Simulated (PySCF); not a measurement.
# Electronic absorption of [W(PH2)(CO)5]-

Species: [W(PH2)(CO)5]-, C₅H₂O₅PW (charge -1 and singlet state).
SMILES: `[O+]#[C-]->[W-]([PH2])(<-[C-]#[O+])(<-[C-]#[O+])(<-[C-]#[O+])<-[C-]#[O+]`

Method used: TDDFT PBE0/def2-SVPD, vertical, gas phase, core orbitals frozen in the response, def2 core potentials past Kr in PySCF. Isolated species at its PBE0-D3(BJ)/def2-SVP geometry, gas phase. Spin–orbit coupling is left out. The geometry's basis has no diffuse functions, a weakness for an anion.

What does the calculation give for the low-lying excited states?

```csv
state,E (eV),E (kJ/mol),λ (nm),f,"main configurations (H = HOMO, L = LUMO)"
S1,3.10,299,400.2,0.0000,H→L+2 (92%)
S2,3.17,305,391.7,0.0040,"H→L (61%), H→L+1 (31%)"
S3,3.27,315,379.5,0.019,"H→L+1 (63%), H→L (25%)"
S4,3.36,325,368.5,0.0002,"H-1→L+1 (81%), H-1→L (14%)"
S5,3.51,339,352.9,0.0038,"H-1→L (65%), H-3→L+1 (18%), H-1→L+1 (14%)"
S6,3.58,346,345.9,0.0018,H-1→L+2 (94%)
S7,3.66,353,338.6,0.0020,"H→L+3 (74%), H-3→L+2 (20%)"
S8,3.77,364,329.0,0.0003,H-3→L (89%)
S9,3.91,377,317.2,0.0008,"H-1→L+3 (48%), H-2→L+2 (28%), H-3→L+1 (17%)"
S10,3.92,378,316.1,0.0000,"H-2→L+2 (61%), H-1→L+3 (22%), H-3→L+1 (9%)"
```

Triplets (Tamm–Dancoff): T1 2.76 eV, H→L (92%); T2 2.96 eV, H→L+2 (88%), H-2→L+2 (8%); T3 3.07 eV, H-1→L (83%), H-1→L+3 (12%); T4 3.13 eV, H→L+1 (93%).

The lowest singlet lies at 3.10 eV (400 nm, visible) and is dark (f under 0.0005); its leading configuration is HOMO→LUMO+2 (92%). The strongest level in the table is S3 at 3.27 eV (379 nm, f = 0.019). For S1 the Löwdin share of tungsten is 27% in HOMO and at most 17% in LUMO+2; for S3 the Löwdin share of tungsten is 27% in HOMO and at most 17% in LUMO+1. Weighted by f, the mean energy of these states is 3.35 eV. Of the 10 states listed, 1 reaches f = 0.01 and 4 stay under 0.0005. Orbital energies (eV): HOMO-3 -2.98, HOMO-2 -2.88, HOMO-1 -2.56, HOMO -2.09, LUMO 2.17, LUMO+1 2.30, LUMO+2 2.31. 2 computed singlets (S1 to S2) lie in the visible range (380 to 750 nm), the largest f among them at 392 nm, f = 0.0040; light of that wavelength is violet, and its complementary colour is yellow-green; a Tamm–Dancoff triplet lies at 449 nm, without intensity as long as spin–orbit coupling is left out. No detachment energy is given for this anion; states above it aren't bound, and a finite basis only mimics them. Only the lowest 10 singlets were computed, as vertical energies without vibronic structure.

Cost: the TDDFT PBE0/def2-SVPD run behind this (14 atoms in its input) needed 79 s (wall time) on one thread of AMD EPYC 9R45, with a peak memory of 1.5 GiB. The host was shared with other jobs, which can slow a run.
